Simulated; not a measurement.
Reactions of C3H10OSi (`COCC[SiH3]`).

Program: an electronic-structure code. Geometries: PBE0-D4/def2-TZVP. ΔE: electronic, gas phase. CCSD(T)/CBS adds triple-zeta CCSD(T) − MP2 to the extrapolated MP2 energy (def2 sets, frozen cores). This one scheme is used for every species, atoms too. For atomizations the MP2-based limit and the directly extrapolated one differ by several kJ/mol either way, and by 10 to 25 for some Ge, Se and Sn compounds, so smaller differences from it don't rank the levels. DFT in def2-TZVPP. B3LYP here is the variant with VWN-RPA as its local correlation; programs differ in this. No spin–orbit coupling; open shells (•) take unrestricted orbitals. Spin–orbit coupling would lower the free atoms: a little for C, O, Si. Bonds to Sc are less sure, by a few kJ/mol each and by 10 to 20 or more in all where they break to atoms, as the def2 sets lack core-valence functions. Scalar relativity is left out up to krypton. One conformer a species, not always the lowest.

| reaction | PBE-D4 (kcal/mol) | r2SCAN-D4 (kcal/mol) | B3LYP-D4 (kcal/mol) | HF/CBS(def2) (kcal/mol) | CCSD(T)/CBS(def2) (kcal/mol) |
| --- | --- | --- | --- | --- | --- |
| `COCC[SiH3]` + `N=C(O)Cl` → `COC(=N)Cl` + `OCC[SiH3]` | 6.2 | 6.4 | 5.9 | 5.9 | 5.2 |
| `COCC[SiH3]` → `CO[SiH](C)C` | -49.2 | -52.6 | -51.7 | -51.9 | -52.3 |
| `COCC[SiH3]` → `[CH2]OC`• + `[CH2][SiH3]`• | 86.6 | 81.0 | 83.1 | 58.3 | 89.8 |
| `COCC[SiH3]` → `[CH2]COC`• + `[SiH3]`• | 86.9 | 82.8 | 85.8 | 63.2 | 91.4 |
| `COCC[SiH3]` + SiH₄ → `[SiH3]CC[SiH3]` + CH₃OH | -12.4 | -12.0 | -11.7 | -9.9 | -13.2 |
| `COCC[SiH3]` + `[OH][Sc]([Cl])[Cl]` → `[SiH3][O][Sc]([Cl])[Cl]` + `CCOC` | -24.4 | -27.3 | -28.2 | -33.9 | -28.3 |
| `COCC[SiH3]` → 3 C• + 10 H• + O• + Si• | 1319.4 | 1305.1 | 1304.5 | 973.4 | 1304.8 |
| `COCC[SiH3]` + `CNBN` → `CNB(C)N` + `OCC[SiH3]` | -17.3 | -17.9 | -16.6 | -14.9 | -18.6 |
| `COCC[SiH3]` → `CCO[SiH2]C` | -40.8 | -43.9 | -43.4 | -45.7 | -44.2 |
| `COCC[SiH3]` + `NN` → `NN[SiH3]` + `CCOC` | -10.5 | -11.7 | -12.4 | -14.1 | -11.2 |

Largest T1 diagnostic: 0.016, for `[CH2]OC`•.

Wall times of runs on species here (4 to 15 atoms): PBE-D4/def2-TZVPP single point (20 runs), 0.6 to 8.1 s each on 2 to 4 threads; B3LYP-D4/def2-TZVPP single point (20 runs), 0.65 to 14 s each on 2 to 4 threads; PBE0-D4/def2-TZVP relaxation (20 runs), 2 to 71 s each on 2 to 4 threads; CCSD(T)/def2-TZVPP single point (20 runs), 1 s to 14 min each on 2 to 4 threads, plus one NVIDIA H100 GPU for one of the runs. They ran on various AMD EPYC and Arm Neoverse processors (where recorded). Some hosts and some GPUs were shared, so the times are rough. The program was a development build.
